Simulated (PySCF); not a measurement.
Species: In(CNMe)Cl3, C2H3Cl3InN.
Cartesian coordinates in Å at the PBE0-D3(BJ)/def2-SVP level; atoms count from 1:
```
atom  x, y, z in Å
In1    0.1995    0.0368   -2.5418
C2     0.0996    0.0068   -0.1952
N3    -0.0052   -0.0181    0.9571
C4    -0.1477   -0.0508    2.3580
H5    -1.2158   -0.0885    2.6131
H6     0.3010    0.8533    2.7918
H7     0.3561   -0.9425    2.7554
Cl8    2.5193    0.0651   -2.8939
Cl9   -1.0014    2.0149   -2.9166
Cl10  -0.9808   -1.9539   -2.9235
```

Computed with PySCF 2.14.0, PBE0-D3(BJ)/def2-SVP geometry optimisation, gas phase, def2 core potentials past Kr.

(1) Which atoms are bound to In1, and at what distances?

(2) List the angles at In1.

(3) What is the shape at In1?

(4) What are the other bond lengths?

(5) Give some angles away from the centre.

Answers

(1) 4 atoms: Cl9 2.344 Å, Cl10 2.346 Å, Cl8 2.347 Å, C2 2.349 Å. The nearest atom not counted as bound is N3, at 3.51 Å.

(2) 
```tsv
angle	degrees	distance of the outer atoms (Å)
Cl8–In1–Cl10	118.9	4.04
Cl8–In1–Cl9	118.2	4.02
Cl9–In1–Cl10	115.6	3.97
C2–In1–Cl8	101.1	3.63
C2–In1–Cl9	98.6	3.56
C2–In1–Cl10	97.5	3.53
```

(3) Distorted tetrahedral: angles from 97.5° to 118.9°; τ4 = (360° − α − β)/141° = 0.87 with α and β the two widest (0 for a square, 1 for a tetrahedron).

(4) C2–N3 1.157 Å; N3–C4 1.408 Å; C4–H5, C4–H6, C4–H7 1.099 Å.

(5) In1–C2–N3 177.2°, C2–N3–C4 179.4°.

Point group: near C3v, missed by 0.23 Å at most; the miss may be what the optimiser left on a soft mode (Cs holds within 0.08 Å). Charge 0, singlet. Whether it is a minimum is left open (no frequencies).

Timing: the PBE0-D3(BJ)/def2-SVP geometry optimisation behind this (10 atoms in its input) took 93 s (wall time) on one thread of AMD EPYC 9R14, with a peak memory of 0.55 GiB. The host was shared with other jobs, which can slow a run.
